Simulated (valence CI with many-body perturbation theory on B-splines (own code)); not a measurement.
Values are calculated unless marked as measured or tabulated.
**Kr XXX: what the settings do**

Level of theory: configuration interaction combined with many-body perturbation theory (CI+MBPT): five valence electrons over a frozen Dirac-Fock core [He], a basis of 6 s, 6 p, 5 d, 3 f, 1 g functions for each j, with the one-electron correlation potential Σ1, the two-electron term Σ2, the three-electron term Σ3, Breit, model QED; selected CI, second order for the rest, scaled by the run's own slope (own B-spline code, finite nucleus).

The last digits are not significant, and no measured levels were compared; by estimate large intervals hold to a few tenths of a per cent, small ones and those within an open d or f shell to about a per cent. Among the levels kept, up to 4500 cm⁻¹ of a level comes from second order outside the variational space, and about a tenth of that is noise between levels of different J, which matters for small intervals.

The reference run has the lowest level (2s^2 2p1/2^2 2p3/2) J=3/2 and an ionisation energy of 3379.71 eV. Its largest variational space holds 12468 state functions.

Levels are named by their leading jj configuration (3d3/2^4 stands for four electrons in 3d with j = 3/2), which in mixed levels can hold well under half, so a name can repeat and another be missing. Letters in brackets count levels of one name in rising energy.

Changed runs:
A. logarithmic knot step 0.27 → 0.4
B. shift of the energy in Σ1 (hartree) 0 → 12.844
C. screening of Σ1 on → off; three-electron term on → off
D. scale of Σ1 1 → 3 (bad on purpose)

Excitation energies of the reference run in cm⁻¹, and shifts in cm⁻¹:

```csv
Level,Reference,A,B,C,D
(2s^2 2p1/2 2p3/2^2) J=3/2,384834,+0.7,+3.3,+26,+519
(2s^2 2p1/2 2p3/2^2) J=5/2,487407,+0.8,+3.5,+207,+565
(2s^2 2p1/2 2p3/2^2) J=1/2,621731,+1.1,+3.5,+382,+545
(2s^2 2p3/2^3) J=3/2,995629,+1.9,+7.0,+302,+1094
(2s 2p1/2^2 2p3/2^2) J=5/2,1391300,+10,-14,+347,-2514
(2s 2p1/2^2 2p3/2^2) J=3/2,1647420,+8.9,-13,+577,-2313
(2s 2p1/2^2 2p3/2^2) J=1/2,1658570,+10,-13,+575,-2356
(2s 2p1/2 2p3/2^3) J=3/2 [a],1956830,+9.4,-11,+906,-2129
(2s 2p1/2 2p3/2^3) J=5/2,2073930,+11,-11,+880,-1986
(2s 2p1/2 2p3/2^3) J=1/2,2231480,+11,-11,+1279,-2009
(2s 2p1/2 2p3/2^3) J=3/2 [b],2317450,+10,-11,+1579,-2016
(2s 2p3/2^4) J=1/2,2740960,+12,-7.2,+1461,-1462
Ionisation energy (eV),3379.71,+5e-05,+0.0052,+0.11,+0.59
```

Run times: 4 timed runs behind this needed 16 to 17 s of wall time each, on one thread of Arm Neoverse V2. The hosts were shared, so the times are rough.
